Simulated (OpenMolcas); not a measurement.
An OpenMolcas run meant for Ac+ (ANO-RCC-VDZP, DKH3; inactive shells 1s 2s 2p 3s 3p 3d 4s 4p 4d 4f 5s 5p 5d 6s 6p; intended active space 2 electrons in 6 orbitals (6d 7s)). One step of its input:

```
&RASSCF
FileOrb=start.orb
Symmetry=2
Spin=3
nActEl=2 0 0
Inactive=21 22
Ras2=6 0
CIRoot=15 15 1
SDav=15
CIMx=300
Iter=81 100
PrWF=0.3
OrbListing=Nothing
MaxOrb=0
Atom
CIOnly
>>> COPY $Project.JobIph JOB001
```

Lines from the output:

```
...
      Number of secondary orbitals              35
      Spin quantum number                      1.0
      State symmetry                             2
Orbital specifications:
      -----------------------

      Symmetry species                           1   2
                                                ag  au
      Frozen orbitals                            0   0
      Inactive orbitals                         21  22
      Active orbitals                            6   0
      RAS1 orbitals                              0   0
      RAS2 orbitals                              6   0
      RAS3 orbitals                              0   0
      Secondary orbitals                        15  20
      Deleted orbitals                           0   0
      Number of basis functions                 42  42
      Number of CSFs                             0
      Number of root(s) required                15
 ************ ERROR ***********
  You can't ask for more roots
  than there are configurations
 ******************************
--- Stop Module: rasscf at  /rc=_RC_INPUT_ERROR_ ---
.####################.
.# User input error #.
.####################.
```

What is wrong with the input?

The state symmetry names the wrong parity for these configurations.

Cost: the OpenMolcas run behind this lasted 0.32 s of wall time on one thread (processor not recorded). The command was `OMP_NUM_THREADS=1 MOLCAS_MEM=2252 MOLCAS_PROJECT=a pymolcas a.inp > a.log`.
